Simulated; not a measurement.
Input (wB97X/def2-TZVPD):

Input:
```yaml
crystal:
  periodic: [false, false, false]
  atoms:
    - {symbol: O, position_ang: [1.45095573, -0.26773759, 0.00950262]}
    - {symbol: Si, position_ang: [0.00068057, 0.30200535, 0.00469886]}
    - {symbol: O, position_ang: [-1.45214674, -0.26077178, -0.01772562]}
basis:
  gaussian:
    orbitals: def2-TZVPD
hamiltonian:
  xc: {name: wB97X}
```

Output:

```
WARN dft: RAYON_NUM_THREADS=1 ignored (pool sized by the plan → 1); use --threads N
Functional definition: wB97X
integrals: 0.05 GiB planned
652 factors; their error is unknown
integrals: 0.08 GiB planned
174 factors; integrals over basis functions are off by at most 3.5e-5 eV
mean field: 0.45 GiB planned
mean field evaluation 1: about -11960.6907 eV, gradient 7.6e1 eV
mean field evaluation 2: about -11942.5401 eV, gradient 1.3e2 eV
mean field evaluation 4: about -11971.3618 eV, gradient 1.6e0 eV
mean field evaluation 8: about -11971.3720 eV, gradient 5.9e-2 eV
mean field evaluation 16: about -11971.3835 eV, gradient 3.2e-5 eV
mean field -11971.38352270 eV, -439.9402299642 hartree, gradient 3.2e-5 eV, S^2 0.000000; 0 other end points of the search recorded, 0 dependent functions left out
reference -11971.38348225 eV, -439.9402284776 hartree; 15, 15 occupied and 108, 108 virtual orbitals, 652 factors
Total energy: -11971.38348225 eV, -439.9402284776 hartree
```
